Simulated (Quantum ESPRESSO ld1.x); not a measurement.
The protactinium ion Pa5+, configuration [Rn].

All-electron calculation, Dirac Kohn-Sham, revPBE, spin-unpolarised, spherical densities, point nucleus. Program: ld1.x of Quantum ESPRESSO 7.5.

Energy parts (eV):
total: -742828
kinetic: 906361
electron-nucleus: -1909298
Hartree: 272839
exchange-correlation: -12729

Orbitals (lengths in bohr, moments of r in powers of bohr; r(max) is where P^2 peaks; r(90%) holds 90 % of the orbital's charge):
orbital  occ.  eigenvalue (eV)  r(90%)   <1/r>       <r^4>    r(max)  small-component weight
1s1/2       2          -112851  0.0256   120.7   2.070e-07  0.008270                1.24e-01
2s1/2       2         -21032.6  0.0908   30.41  0.00002827   0.04933                2.93e-02
2p1/2       2         -20269.2  0.0788   30.29  0.00001625   0.03532                2.94e-02
2p3/2       4         -16641.9  0.0922   22.50  0.00003018   0.04413                2.49e-02
3s1/2       2         -5330.45   0.221   11.07    0.001007    0.1392                1.00e-02
3p1/2       2         -4985.04   0.213   10.96   0.0008570    0.1290                9.97e-03
3p3/2       4         -4151.67   0.238   8.902    0.001346    0.1465                8.66e-03
3d3/2       4         -3605.26   0.213   8.805   0.0008548    0.1128                8.55e-03
3d5/2       6         -3435.33   0.220   8.386   0.0009732    0.1174                8.23e-03
4s1/2       2         -1389.50   0.466   4.740     0.02058    0.3100                3.62e-03
4p1/2       2         -1234.67   0.470   4.625     0.02106    0.3062                3.51e-03
4p3/2       4         -1018.61   0.521   3.917     0.03180    0.3403                3.01e-03
4d3/2       4         -772.176   0.530   3.735     0.03368    0.3284                2.80e-03
4d5/2       6         -732.340   0.546   3.588     0.03778    0.3382                2.68e-03
4f5/2       6         -408.906   0.559   3.316     0.04137    0.2887                2.34e-03
4f7/2       8         -398.632   0.566   3.261     0.04376    0.2930                2.29e-03
5s1/2       2         -348.659   0.962   2.093      0.3779    0.6470                1.15e-03
5p1/2       2         -289.154    1.01   1.981      0.4570    0.6668                1.05e-03
5p3/2       4         -238.612    1.12   1.723      0.6914    0.7380                8.88e-04
5d3/2       4         -151.437    1.28   1.505       1.173    0.7998                7.04e-04
5d5/2       6         -143.872    1.32   1.452       1.323    0.8231                6.69e-04
6s1/2       2         -95.4690    2.05  0.9175       7.705     1.362                3.04e-04
6p1/2       2         -77.1802    2.25  0.8302       11.22     1.473                2.55e-04
6p3/2       4         -67.2725    2.49  0.7350       16.80     1.635                2.12e-04

The highest occupied level is 6p3/2 at -67.272 eV. The density falls to 0.001 e/bohr^3 at r = 3.34 bohr. For comparison, the ionisation energy in NIST's Atomic Spectra Database is 72 eV (theoretical). In exact Kohn-Sham theory the highest level is minus the ionisation energy, but local and semilocal functionals leave it too shallow, through self-interaction and a potential that decays too fast; potentials with the right tail come closer. Summed over all electrons, <r^2> = 43.52 bohr^2, which gives a Langevin (diamagnetic) susceptibility term of -34.5 x 10^-6 cm^3/mol.

The calculation behind this took 0.96 s of wall time on one thread (processor not recorded).
